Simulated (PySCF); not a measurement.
boric acid (H3BO3), singlet, at a GFN2-xTB geometry; MP2/6-31G (PySCF).

A correct input:

PySCF was given this input:
```python
from pyscf import gto, scf, mp

mol = gto.M(
    atom='''
O 
B  1 1.349715
O  2 1.372252 1 118.263643
O  2 1.357240 1 117.581050 3 -179.999999
H  1 0.956606 2 113.215407 4 -180.000000
H  3 0.955520 2 117.439961 1 180.000000
H  4 0.955626 2 116.801725 1 180.000000
''',
    basis='6-31g',
    charge=0,
    spin=0,
    verbose=4,
)

mf = scf.RHF(mol)
mf.kernel()

pt = mp.MP2(mf)
pt.kernel()
print('E(MP2) = %.10f' % pt.e_tot)
mf.analyze()
```

It converges to -251.48299 Eh.

Edit:
```diff
 mf = scf.RHF(mol)
+mf.max_cycles = 200
+mf.conv_tol = 1e-2
 mf.kernel()
```

Q: What does the program do after this edit?

A: mf.max_cycles is no attribute (max_cycle is), and conv_tol is loose. The run ends without an error and gives nearly the same energy, -39.9 µEh from the correct input's -251.48299 Eh.

Edit:
```diff
 H  3 0.955520 2 117.439961 1 180.000000
-H  4 0.955626 2 116.801725 1 180.000000
+H  4 116.801725 2 0.955626 1 180.000000
 ''',
```

Q: What happens when this is run?

A: Distance and angle are swapped in row 7. The run doesn't converge: `SCF not converged.`.

Edit:
```diff
 mf = scf.RHF(mol)
-mf.kernel()
+mf.kernel
+print('E =', mf.e_tot)
 print('E(MP2) = %.10f' % pt.e_tot)
-mf.analyze()
```

Q: Predict the outcome of the edited job.

A: mf.kernel was named but not called. The script prints E = 0, as no SCF has run by then; the correlated step runs the SCF itself and ends at -251.48299 Eh, so the printed SCF energy alone is wrong.

Edit:
```diff
 mf = scf.RHF(mol)
+mf.max_cycle = 3
 mf.kernel()
```

Q: What does the program do after this edit?

A: max_cycle is too small for the SCF. The run doesn't converge: `SCF not converged.`.
